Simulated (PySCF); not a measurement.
TDDFT excited states: C2H9NO3Si3

C₂H₉NO₃Si₃.
InChI=1S/C2H9NO3Si3/c1-3-2-9-5-7-4-8-6-9/h2,9H,7-8H2,1H3/b3-2+

Computed with TDDFT CAM-B3LYP/def2-SVPD, vertical, gas phase, core orbitals frozen in the response in PySCF 2.14.0, density-fitted response routines. Isolated species at its PBE0-D3(BJ)/def2-SVP geometry (one conformer only).

```csv
state,E (eV),λ (nm),f,"main configurations (H = HOMO, L = LUMO)"
S1,4.39,282.3,0.0017,H→L (94%)
S2,6.73,184.2,0.0002,"H-4→L (45%), H-1→L (42%)"
S3,7.15,173.3,0.184,"H→L+3 (59%), H-2→L (22%)"
S4,7.34,169.0,0.011,"H→L+1 (62%), H-1→L+1 (11%), H→L+2 (9%)"
S5,7.52,164.8,0.243,"H-2→L (60%), H→L+3 (24%)"
S6,7.57,163.7,0.0081,"H-1→L+2 (48%), H-1→L+1 (21%), H→L+2 (11%)"
S7,7.73,160.4,0.0020,"H→L+6 (31%), H-1→L+6 (15%), H→L+10 (11%)"
S8,7.79,159.2,0.036,"H-1→L+1 (38%), H-3→L (16%), H→L+1 (12%)"
S9,7.90,157.0,0.0016,"H→L+6 (26%), H→L+10 (22%), H-1→L (16%)"
S10,8.07,153.6,0.125,H→L+7 (72%)
```

Triplets (Tamm–Dancoff): T1 3.56 eV, H→L (91%); T2 4.61 eV, H-2→L (69%), H-3→L (17%); T3 6.27 eV, H-4→L (46%), H-1→L (32%), H-7→L (8%); T4 6.97 eV, H→L+3 (78%).

The lowest singlet comes at 282 nm (424 kJ/mol) in the ultraviolet; it is very weak; its leading configuration is HOMO→LUMO (94%). The strongest level in the table is S5 at 7.52 eV (165 nm, f = 0.243). Löwdin shares by element: HOMO nitrogen 51%, carbon 26%, hydrogen 7% or more (atoms not listed hold the other 16%); LUMO nitrogen 33%, carbon 28% or more, silicon 10% or more, hydrogen 6% or more (atoms not listed hold the other 23%). The listed states span 3.68 eV, and the widest gap between neighbours is 2.34 eV (S1 to S2). Of the 10 states listed, 5 reach f = 0.01 and 1 stays under 0.0005. The oscillator strengths of these states sum to 0.613; summed over the whole spectrum of an exact calculation they would give the number of electrons, 94 (Thomas–Reiche–Kuhn). The vertical ionisation energy (ΔSCF) is 9.48 eV, 1.41 eV above S10. The window holds the lowest 10 singlets.

Timing: the TDDFT CAM-B3LYP/def2-SVPD run behind this (18 atoms in its input) needed 10 min on one thread of Arm Neoverse N1, with a peak memory of 1.5 GiB. The host was shared with other jobs, which can slow a run.
